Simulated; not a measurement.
Isolated molecules relaxed with PBE0-D4/def2-TZVP; ΔE leaves out vibrations. CCSD(T)/CBS is the MP2 limit (def2-TZVPP, def2-QZVPP) plus CCSD(T) − MP2 in def2-TZVPP, frozen cores. This one scheme is used for every species. Functionals use def2-TZVPP. B3LYP here is the variant with VWN-RPA as its local correlation; programs differ in this. HSE06 is defined as in plane-wave codes. No spin–orbit coupling; open shells (•) take unrestricted orbitals.

Consider the homolysis of the B–Si bond: `CB(C)[SiH3]` → `C[B]C`• + `[SiH3]`•.

```tsv
level	ΔE (kJ/mol)	difference from CCSD(T)/CBS
LDA (SPW92)	395.0	28.5
PBE-D4	351.0	-15.5
revPBE-D4	341.8	-24.7
BLYP-D4	343.0	-23.5
r2SCAN-D4	335.0	-31.5
B97M-V	360.2	-6.3
PBE0-D4	351.4	-15.1
B3LYP-D4	348.9	-17.6
r2SCANh-D4	335.1	-31.4
r2SCAN0-D4	335.5	-31.0
HSE06-D4	351.3	-15.2
BHLYP-D4	349.2	-17.3
CAM-B3LYP-D4	352.3	-14.2
ωB97X-V	370.3	3.8
PBE-QIDH	355.0	-11.5
PBE	342.6	-23.9
revPBE	323.4	-43.1
BLYP	326.1	-40.4
r2SCAN	332.6	-33.9
PBE0	344.0	-22.5
B3LYP	335.6	-30.9
r2SCAN0	332.7	-33.8
BHLYP	337.9	-28.6
CAM-B3LYP	344.5	-22.0
LC-ωPBE	344.3	-22.2
RPA@PBE/def2-TZVPP	344.0	-22.5
HF/def2-SVP	263.0	-103.5
MP2/def2-SVP	347.4	-19.1
CCSD/def2-SVP	341.8	-24.7
CCSD(T)/def2-SVP	347.5	-19.0
HF/def2-TZVPP	258.5	-108.0
SCS-MP2/def2-TZVPP	360.4	-6.1
CCSD/def2-TZVPP	349.4	-17.1
CCSD(T)/def2-TZVPP	357.0	-9.5
HF/def2-QZVPP	258.0	-108.5
MP2/def2-QZVPP	363.9	-2.6
SCS-MP2/def2-QZVPP	366.6	0.1
HF/CBS(def2)	257.9	-108.6
MP2/CBS(def2)	368.1	1.6
CCSD/CBS(def2)	358.9	-7.6
CCSD(T)/CBS	366.5	0
```

Largest T1 diagnostic among the species: 0.015.

From BLYP to BHLYP (50 % exact exchange), in def2-TZVPP and without D4, ΔE moves by +11.8 kJ/mol. Leaving LDA and LC-ωPBE aside and taking each functional with its dispersion term where it has one, the values spread over 35.3 kJ/mol, from r2SCAN-D4 to ωB97X-V. LDA lies +52.3 kJ/mol from PBE without D4, its usual overbinding. In def2-TZVPP, CCSD(T) changes the Hartree–Fock value by +98.5 kJ/mol (the triples alone add +7.6 kJ/mol) and MP2 changes it by +100.1 kJ/mol; breaking electron pairs costs correlation energy, which Hartree–Fock lacks.

CCSD(T)/CBS has its own doubt, a few kJ/mol and more with outer-core shells, so smaller differences from it don't rank the levels.

Wall times of runs on species here (4 to 13 atoms): BLYP-D4/def2-TZVPP single point (3 runs), 0.87 to 2.9 s each on 2 to 4 threads; BHLYP-D4/def2-TZVPP single point (3 runs), 1.2 to 3.6 s each on 2 to 4 threads; LC-wPBE/def2-TZVPP single point (2 runs), 1.1 to 4.6 s each on 2 threads; r2SCANh-D4/def2-TZVPP single point (3 runs), 1.1 to 6 s each on 2 to 4 threads; CCSD(T)/def2-TZVPP single point (3 runs), 2.5 to 86 s each on 2 to 4 threads, plus one NVIDIA H100 GPU for one of the runs; PBE0-D4/def2-TZVP vibrational analysis (3 runs), 19 s to 2 min each on 2 to 4 threads. They ran on AMD EPYC 7R13 or Arm Neoverse V2 (where recorded). Some hosts and some GPUs were shared with other jobs. The program was a development build.
